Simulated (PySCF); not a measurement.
PySCF input file for H₇Si₃, SMILES [SiH2][SiH2][SiH3], multiplicity 2, PBE/def2-TZVPD. The structure is a stationary point at PBE0-D3(BJ)/def2-SVP. The isomer is the one that the SMILES or the coordinates give; other isomers of the formula were not compared.

```python
import numpy as np
from pyscf import gto, scf, dft, lo
from pyscf.data import radii
from pyscf.prop.polarizability import uks as pol

mol = gto.M(
    atom='''
    Si    1.89941912    0.56397340    0.09075060
    Si    0.08510883   -0.81154077   -0.40738220
    Si   -1.86762111    0.23366140    0.36483287
    H     3.24373637    0.02150138   -0.27941356
    H     1.74691124    1.96352231   -0.41601423
    H    -0.03312645   -1.07994809   -1.87881725
    H     0.27197069   -2.12195435    0.29165516
    H    -3.07632974   -0.58889235    0.05181859
    H    -2.00979183    1.57142991   -0.28856864
    H    -1.78006623    0.42902458    1.84452226
    ''',
    basis='def2-TZVPD',
    charge=0,
    spin=1,
    max_memory=1600,
    verbose=4,
)
mf = dft.UKS(mol, xc='pbe').density_fit(auxbasis='def2-universal-jkfit')
mf.grids.level = 3
mf.conv_tol = 1e-10
mf.max_cycle = 100
mf.kernel()
fine, coarse = mf.grids, dft.Grids(mol).set(level=1).build(with_non0tab=True)
for _ in range(3):  # follow internal instabilities
    mf.grids = coarse
    mo, _, stable, _ = mf.stability(return_status=True, nroots=4)
    mf.grids = fine
    if stable:
        break
    mf.kernel(mf.make_rdm1(mo, mf.mo_occ))
mf.analyze()

# [left out here: the lines that compute and print the populations, bond orders and multipoles]
```

Program output:

```
PySCF version 2.14.0

[INPUT] verbose = 4
[INPUT] num. atoms = 10
[INPUT] num. electrons = 49
[INPUT] charge = 0
[INPUT] spin (= nelec alpha-beta = 2S) = 1
[INPUT] symmetry False subgroup None
[INPUT] Mole.unit = angstrom
[INPUT] Symbol           X                Y                Z      unit          X                Y                Z       unit  Magmom
[INPUT]  1 Si     1.899419120000   0.563973400000   0.090750600000 AA    3.589381932562   1.065755267540   0.171493779640 Bohr   0.0
[INPUT]  2 Si     0.085108830000  -0.811540770000  -0.407382200000 AA    0.160832379482  -1.533589794219  -0.769840786023 Bohr   0.0
[INPUT]  3 Si    -1.867621110000   0.233661400000   0.364832870000 AA   -3.529292402356   0.441556051882   0.689434205539 Bohr   0.0
[INPUT]  4 H      3.243736370000   0.021501380000  -0.279413560000 AA    6.129773359591   0.040631719500  -0.528015103890 Bohr   0.0
[INPUT]  5 H      1.746911240000   1.963522310000  -0.416014230000 AA    3.301183807524   3.710519405373  -0.786152958622 Bohr   0.0
[INPUT]  6 H     -0.033126450000  -1.079948090000  -1.878817250000 AA   -0.062599917979  -2.040806118847  -3.550450040608 Bohr   0.0
[INPUT]  7 H      0.271970690000  -2.121954350000   0.291655160000 AA    0.513950118009  -4.009912570329   0.551148375216 Bohr   0.0
[INPUT]  8 H     -3.076329740000  -0.588892350000   0.051818590000 AA   -5.813420677454  -1.112845258352   0.097922943261 Bohr   0.0
[INPUT]  9 H     -2.009791830000   1.571429910000  -0.288568640000 AA   -3.797956126088   2.969572153850  -0.545315697738 Bohr   0.0
[INPUT] 10 H     -1.780066230000   0.429024580000   1.844522260000 AA   -3.363837658287   0.810738956907   3.485641902064 Bohr   0.0

nuclear repulsion = 183.007042947364
number of shells = 80
number of NR pGTOs = 284
number of NR cGTOs = 192
basis = def2-TZVPD
ecp = {}


[settings echo left out]
init E= -871.926300205441
  alpha nocc = 25  HOMO = -0.180397513245081  LUMO = -0.0674350268787087
[...]
 ** Mulliken pop       alpha | beta **
pop of  0 Si 1s        0.99999 | 0.99999
pop of  0 Si 2s        0.99978 | 0.99978
pop of  0 Si 3s        0.67958 | 0.57348
pop of  0 Si 4s        0.00225 | 0.00160
pop of  0 Si 5s        0.00012 | 0.00011
pop of  0 Si 6s        0.00005 | 0.00005
pop of  0 Si 2px       0.99989 | 0.99990
pop of  0 Si 2py       0.99989 | 0.99990
pop of  0 Si 2pz       0.99990 | 0.99987
pop of  0 Si 3px       0.44847 | 0.42987
pop of  0 Si 3py       0.44636 | 0.42153
pop of  0 Si 3pz       0.84588 | 0.02631
pop of  0 Si 4px       0.00297 | 0.00313
pop of  0 Si 4py       0.00323 | 0.00341
pop of  0 Si 4pz       0.00129 | 0.00070
pop of  0 Si 5px       0.00017 | 0.00023
pop of  0 Si 5py       0.00018 | 0.00024
pop of  0 Si 5pz       0.00007 | 0.00006
pop of  0 Si 6px       0.00003 | 0.00003
pop of  0 Si 6py       0.00003 | 0.00003
pop of  0 Si 6pz       0.00004 | 0.00000
pop of  0 Si 3dxy      0.00264 | 0.00262
pop of  0 Si 3dyz      0.00131 | 0.00191
pop of  0 Si 3dz^2     0.00169 | 0.00204
pop of  0 Si 3dxz      0.00102 | 0.00129
pop of  0 Si 3dx2-y2    0.00188 | 0.00168
pop of  0 Si 4dxy      0.00039 | 0.00044
pop of  0 Si 4dyz      0.00020 | 0.00026
pop of  0 Si 4dz^2     0.00012 | 0.00017
pop of  0 Si 4dxz      0.00026 | 0.00030
pop of  0 Si 4dx2-y2    0.00128 | 0.00131
pop of  0 Si 5dxy      0.00010 | 0.00011
pop of  0 Si 5dyz      0.00009 | 0.00007
pop of  0 Si 5dz^2     0.00009 | 0.00001
pop of  0 Si 5dxz      0.00012 | 0.00006
pop of  0 Si 5dx2-y2    0.00017 | 0.00018
pop of  0 Si 4f-3      0.00048 | 0.00038
pop of  0 Si 4f-2      0.00005 | 0.00001
pop of  0 Si 4f-1      0.00001 | 0.00018
pop of  0 Si 4f+0      0.00019 | 0.00012
pop of  0 Si 4f+1      0.00003 | 0.00024
pop of  0 Si 4f+2      0.00007 | 0.00005
pop of  0 Si 4f+3      0.00010 | 0.00008
pop of  1 Si 1s        0.99999 | 0.99999
pop of  1 Si 2s        0.99978 | 0.99978
pop of  1 Si 3s        0.57306 | 0.57321
pop of  1 Si 4s        0.00139 | 0.00123
pop of  1 Si 5s        0.00026 | 0.00020
pop of  1 Si 6s        0.00009 | 0.00007
pop of  1 Si 2px       0.99989 | 0.99989
pop of  1 Si 2py       0.99989 | 0.99989
pop of  1 Si 2pz       0.99989 | 0.99989
pop of  1 Si 3px       0.45897 | 0.45498
pop of  1 Si 3py       0.45235 | 0.44588
pop of  1 Si 3pz       0.44289 | 0.45031
pop of  1 Si 4px       0.00220 | 0.00231
pop of  1 Si 4py       0.00243 | 0.00249
pop of  1 Si 4pz       0.00242 | 0.00235
pop of  1 Si 5px       0.00006 | 0.00006
pop of  1 Si 5py       0.00013 | 0.00013
pop of  1 Si 5pz       0.00024 | 0.00016
pop of  1 Si 6px       0.00002 | 0.00002
pop of  1 Si 6py       0.00003 | 0.00003
pop of  1 Si 6pz       0.00004 | 0.00003
pop of  1 Si 3dxy      0.00279 | 0.00266
pop of  1 Si 3dyz      0.00289 | 0.00233
pop of  1 Si 3dz^2     0.00346 | 0.00268
pop of  1 Si 3dxz      0.00206 | 0.00101
pop of  1 Si 3dx2-y2    0.00088 | 0.00092
pop of  1 Si 4dxy      0.00035 | 0.00040
pop of  1 Si 4dyz      0.00053 | 0.00052
pop of  1 Si 4dz^2     0.00081 | 0.00078
pop of  1 Si 4dxz      0.00038 | 0.00037
pop of  1 Si 4dx2-y2    0.00101 | 0.00100
pop of  1 Si 5dxy      0.00009 | 0.00008
pop of  1 Si 5dyz      0.00020 | 0.00010
pop of  1 Si 5dz^2     0.00032 | 0.00014
pop of  1 Si 5dxz      0.00013 | 0.00006
pop of  1 Si 5dx2-y2    0.00017 | 0.00018
pop of  1 Si 4f-3      0.00050 | 0.00050
pop of  1 Si 4f-2      0.00005 | 0.00003
pop of  1 Si 4f-1      0.00016 | 0.00011
pop of  1 Si 4f+0      0.00061 | 0.00059
pop of  1 Si 4f+1      0.00006 | 0.00005
pop of  1 Si 4f+2      0.00011 | 0.00009
pop of  1 Si 4f+3      0.00009 | 0.00008
pop of  2 Si 1s        0.99999 | 0.99999
pop of  2 Si 2s        0.99978 | 0.99978
pop of  2 Si 3s        0.56807 | 0.56806
pop of  2 Si 4s        0.00154 | 0.00149
pop of  2 Si 5s        0.00018 | 0.00012
pop of  2 Si 6s        0.00008 | 0.00005
pop of  2 Si 2px       0.99989 | 0.99989
pop of  2 Si 2py       0.99989 | 0.99989
pop of  2 Si 2pz       0.99989 | 0.99989
pop of  2 Si 3px       0.44113 | 0.44210
pop of  2 Si 3py       0.43663 | 0.43721
pop of  2 Si 3pz       0.43509 | 0.43532
pop of  2 Si 4px       0.00261 | 0.00252
pop of  2 Si 4py       0.00287 | 0.00283
pop of  2 Si 4pz       0.00289 | 0.00289
pop of  2 Si 5px       0.00018 | 0.00017
pop of  2 Si 5py       0.00023 | 0.00023
pop of  2 Si 5pz       0.00021 | 0.00021
pop of  2 Si 6px       0.00003 | 0.00003
pop of  2 Si 6py       0.00003 | 0.00003
pop of  2 Si 6pz       0.00003 | 0.00003
pop of  2 Si 3dxy      0.00238 | 0.00244
pop of  2 Si 3dyz      0.00179 | 0.00178
pop of  2 Si 3dz^2     0.00300 | 0.00299
pop of  2 Si 3dxz      0.00118 | 0.00097
pop of  2 Si 3dx2-y2    0.00170 | 0.00170
pop of  2 Si 4dxy      0.00076 | 0.00074
pop of  2 Si 4dyz      0.00044 | 0.00042
pop of  2 Si 4dz^2     0.00095 | 0.00093
pop of  2 Si 4dxz      0.00033 | 0.00030
pop of  2 Si 4dx2-y2    0.00079 | 0.00074
pop of  2 Si 5dxy      0.00015 | 0.00014
pop of  2 Si 5dyz      0.00010 | 0.00009
pop of  2 Si 5dz^2     0.00018 | 0.00018
pop of  2 Si 5dxz      0.00005 | 0.00004
pop of  2 Si 5dx2-y2    0.00012 | 0.00013
pop of  2 Si 4f-3      0.00045 | 0.00045
pop of  2 Si 4f-2      0.00005 | 0.00005
pop of  2 Si 4f-1      0.00007 | 0.00005
pop of  2 Si 4f+0      0.00057 | 0.00053
pop of  2 Si 4f+1      0.00003 | 0.00003
pop of  2 Si 4f+2      0.00008 | 0.00007
pop of  2 Si 4f+3      0.00006 | 0.00004
pop of  3 H 1s        0.51475 | 0.52182
pop of  3 H 2s        0.00160 | 0.00159
pop of  3 H 3s        0.00021 | 0.00015
pop of  3 H 2px       0.00106 | 0.00108
pop of  3 H 2py       0.00028 | 0.00026
pop of  3 H 2pz       0.00012 | 0.00015
pop of  3 H 3px       0.00019 | 0.00022
pop of  3 H 3py       0.00043 | 0.00039
pop of  3 H 3pz       0.00011 | 0.00013
pop of  4 H 1s        0.51536 | 0.52445
pop of  4 H 2s        0.00153 | 0.00152
pop of  4 H 3s        0.00022 | 0.00017
pop of  4 H 2px       0.00014 | 0.00010
pop of  4 H 2py       0.00119 | 0.00118
pop of  4 H 2pz       0.00018 | 0.00021
pop of  4 H 3px       0.00041 | 0.00038
pop of  4 H 3py       0.00016 | 0.00019
pop of  4 H 3pz       0.00015 | 0.00016
pop of  5 H 1s        0.54287 | 0.50027
pop of  5 H 2s        0.00161 | 0.00141
pop of  5 H 3s        0.00048 | 0.00017
pop of  5 H 2px       0.00020 | 0.00012
pop of  5 H 2py       0.00021 | 0.00022
pop of  5 H 2pz       0.00119 | 0.00110
pop of  5 H 3px       0.00037 | 0.00042
pop of  5 H 3py       0.00036 | 0.00039
pop of  5 H 3pz       0.00035 | 0.00016
pop of  6 H 1s        0.52045 | 0.52106
pop of  6 H 2s        0.00144 | 0.00142
pop of  6 H 3s        0.00023 | 0.00020
pop of  6 H 2px       0.00013 | 0.00008
pop of  6 H 2py       0.00100 | 0.00100
pop of  6 H 2pz       0.00035 | 0.00032
pop of  6 H 3px       0.00043 | 0.00038
pop of  6 H 3py       0.00021 | 0.00015
pop of  6 H 3pz       0.00042 | 0.00043
pop of  7 H 1s        0.52378 | 0.52495
pop of  7 H 2s        0.00150 | 0.00150
pop of  7 H 3s        0.00019 | 0.00020
pop of  7 H 2px       0.00090 | 0.00089
pop of  7 H 2py       0.00041 | 0.00041
pop of  7 H 2pz       0.00017 | 0.00016
pop of  7 H 3px       0.00020 | 0.00021
pop of  7 H 3py       0.00036 | 0.00036
pop of  7 H 3pz       0.00036 | 0.00035
pop of  8 H 1s        0.52583 | 0.52534
pop of  8 H 2s        0.00146 | 0.00145
pop of  8 H 3s        0.00021 | 0.00021
pop of  8 H 2px       0.00012 | 0.00012
pop of  8 H 2py       0.00106 | 0.00106
pop of  8 H 2pz       0.00030 | 0.00030
pop of  8 H 3px       0.00033 | 0.00033
pop of  8 H 3py       0.00021 | 0.00021
pop of  8 H 3pz       0.00036 | 0.00036
pop of  9 H 1s        0.52500 | 0.52523
pop of  9 H 2s        0.00150 | 0.00146
pop of  9 H 3s        0.00021 | 0.00021
pop of  9 H 2px       0.00014 | 0.00009
pop of  9 H 2py       0.00014 | 0.00014
pop of  9 H 2pz       0.00126 | 0.00126
pop of  9 H 3px       0.00045 | 0.00038
pop of  9 H 3py       0.00033 | 0.00033
pop of  9 H 3pz       0.00021 | 0.00021
In total            25.00000 | 24.00000
 [note: PySCF takes these on meta-Lowdin orbitals]
 ** Mulliken atomic charges   ( Nelec_alpha | Nelec_beta ) **
charge of  0Si =      0.08378  (     7.44247      6.47374 )
charge of  1Si =      0.09877  (     6.95367      6.94756 )
charge of  2Si =      0.18598  (     6.90646      6.90756 )
charge of  3H =     -0.04454  (     0.51876      0.52578 )
charge of  4H =     -0.04770  (     0.51934      0.52836 )
charge of  5H =     -0.05190  (     0.54765      0.50425 )
charge of  6H =     -0.04971  (     0.52467      0.52504 )
charge of  7H =     -0.05689  (     0.52786      0.52903 )
charge of  8H =     -0.05925  (     0.52988      0.52937 )
charge of  9H =     -0.05854  (     0.52924      0.52931 )
Dipole moment(X, Y, Z, Debye): -0.06300, -0.09724, -0.05892
Mulliken charges [-0.06    0.0629  0.0559  0.0039  0.0128 -0.0121 -0.011  -0.027  -0.013
 -0.0124] spin [ 9.262e-01  2.050e-02 -3.700e-03  1.200e-02  1.010e-02  3.730e-02
 -2.200e-03 -1.200e-03  1.200e-03 -3.000e-04]
lowdin charges [ 0.4094  0.1389  0.3635 -0.1692 -0.1588 -0.1166 -0.1154 -0.1229 -0.1144
 -0.1144] spin [ 7.079e-01  1.282e-01  3.000e-03  6.660e-02  6.440e-02  3.240e-02
 -2.300e-03 -1.100e-03  5.000e-04  3.000e-04]
meta_lowdin charges [ 0.0838  0.0988  0.186  -0.0445 -0.0477 -0.0519 -0.0497 -0.0569 -0.0593
 -0.0585] spin [ 9.687e-01  6.100e-03 -1.100e-03 -7.000e-03 -9.000e-03  4.340e-02
 -4.000e-04 -1.200e-03  5.000e-04 -1.000e-04]
bond order Si1-Si2: Mayer 0.935, Wiberg (Lowdin) 1.240
bond order Si1-Si3: Mayer 0.020, Wiberg (Lowdin) 0.211
bond order Si2-Si3: Mayer 0.874, Wiberg (Lowdin) 1.077
bond order Si1-H4: Mayer 0.944, Wiberg (Lowdin) 1.080
bond order Si2-H4: Mayer 0.029, Wiberg (Lowdin) 0.174
bond order Si1-H5: Mayer 0.942, Wiberg (Lowdin) 1.068
bond order Si2-H5: Mayer 0.033, Wiberg (Lowdin) 0.176
bond order H4-H5: Mayer 0.022, Wiberg (Lowdin) 0.151
bond order Si1-H6: Mayer 0.045, Wiberg (Lowdin) 0.156
bond order Si2-H6: Mayer 0.904, Wiberg (Lowdin) 0.944
bond order Si3-H6: Mayer 0.025, Wiberg (Lowdin) 0.143
bond order Si1-H7: Mayer 0.026, Wiberg (Lowdin) 0.153
bond order Si2-H7: Mayer 0.915, Wiberg (Lowdin) 0.945
bond order Si3-H7: Mayer 0.025, Wiberg (Lowdin) 0.142
bond order H6-H7: Mayer 0.021, Wiberg (Lowdin) 0.124
bond order Si2-H8: Mayer 0.024, Wiberg (Lowdin) 0.145
bond order Si3-H8: Mayer 0.927, Wiberg (Lowdin) 0.966
bond order Si2-H9: Mayer 0.029, Wiberg (Lowdin) 0.148
bond order Si3-H9: Mayer 0.925, Wiberg (Lowdin) 0.957
bond order H8-H9: Mayer 0.022, Wiberg (Lowdin) 0.127
bond order Si2-H10: Mayer 0.030, Wiberg (Lowdin) 0.148
bond order Si3-H10: Mayer 0.926, Wiberg (Lowdin) 0.957
bond order H8-H10: Mayer 0.021, Wiberg (Lowdin) 0.126
bond order H9-H10: Mayer 0.019, Wiberg (Lowdin) 0.124
dipole / D [-0.063  -0.0972 -0.0589] traceless quadrupole (Buckingham) / D A [[-0.2507 -0.0136  0.1717]
 [-0.0136  0.2418 -0.2535]
 [ 0.1717 -0.2535  0.0089]]
ESP charges [-0.0549  0.1032  0.0451  0.0079  0.0089 -0.0294 -0.0254 -0.0202 -0.016
 -0.0191]
Isotropic polarizability 101.725678751
Polarizability anisotropy 36.5440110204
 [note: PySCF takes this from the diagonal elements only; in this frame xy = 4.80, xz = -2.20 and yz = 4.83 bohr^3, so the rotation-invariant anisotropy is larger]
```

The calculation finished and met its thresholds.

Cost: very roughly 6 core-minutes.
